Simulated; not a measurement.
Exchange energies: the exact (Fock) value of the Kohn-Sham orbitals and density-functional approximations, as 100 (|E| - |E exact|)/|E exact|, negative where the magnitude is too small. Species: Pa5+ [Rn]; Cd [Kr] 4d10 5s2; H 1s1; Gd3+ [Xe] 4f7. Calculated with a radial shooting solver on a logarithmic mesh with Libxc functionals: non-relativistic Kohn-Sham, PBE, spin-polarised, spherical densities, point nucleus. Every spin shell is full or empty, so the densities are truly spherical. Functionals are evaluated on that one density, not self-consistently.

functional           Pa5+        Cd          H      Gd3+
exact (hartree)  -421.517  -148.776  -0.306825  -235.773
LDA                 -3.65     -4.89     -14.03     -4.21
B88                 +0.02     +0.06      -0.48     +0.15
AM05                -3.47     -4.55     -10.80     -3.95
SOGGA               -1.76     -2.27      -6.21     -1.93
EV93                -0.59     -0.23      +4.30     -0.32
APBE                +0.18     +0.36      -0.08     +0.38
revTPSS             -0.94     -0.88      +0.20     -0.82
SCAN                -0.01     +0.21      +0.22     +0.18
MS2                 -0.71     -0.54      +0.30     -0.54
Tao-Mo              -0.87     -0.76      +0.31     -0.73

Timing: 4 timed runs behind this took 0.07 to 0.32 s of wall time each, on one thread (processor not recorded).
